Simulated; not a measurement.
Excited configurations of U: one electron is placed in a higher orbital outside [Rn] 5f3 7s2. The ground configuration is [Rn] 5f3 6d1 7s2. Method: Dirac Kohn-Sham, LDA (Slater exchange, Perdew-Wang correlation), spin-unpolarised, spherical densities, finite nucleus; open shells are shared between the two j in proportion to 2j + 1; Fermi nuclear charge, rms radius 5.8571 fm; computed with a radial shooting solver on a logarithmic mesh with Libxc functionals. Excitation = E - E(ground); binding = E(ion) - E, where the ion is the core of charge +1; n* = 1/sqrt(2 binding) in atomic units, and the quantum defect is n - n*. Eigenvalue and <r> are those of j = l + 1/2.

| outer orbital | excitation (eV) | binding (eV) | n* | quantum defect | eigenvalue (eV) | <r> (bohr) |
|---|---|---|---|---|---|---|
| 6f | 4.650 | 0.941 | 3.802 | 2.198 | -0.424 | 16.41 |
| 7p | 1.605 | 3.987 | 1.847 | 5.153 | -1.843 | 5.750 |
| 7d | 4.047 | 1.544 | 2.969 | 4.031 | -0.719 | 11.17 |
| 7f | 4.922 | 0.670 | 4.507 | 2.493 | -0.373 | 27.36 |

The Delta-SCF ionisation energy is 5.591 eV (NIST Atomic Spectra Database: 6.194 eV, measured). Self-interaction in the functional shifts the binding energies and quantum defects, so they are the method's values and not measured ones. Spin polarisation and multiplet splitting are left out, so open shells lie too high by an amount that depends on their filling. Sharing an open shell by 2j + 1 raises it above the true ground level by a part of the spin-orbit splitting, which enters the differences from NIST.

Beside tabulated values, note that spin-unpolarised runs miss the spin-polarisation part of the exchange energy of open shells.

Run times: 6 timed runs behind this took 0.27 to 0.33 s of wall time each (median 0.29 s), on one thread (processor not recorded).
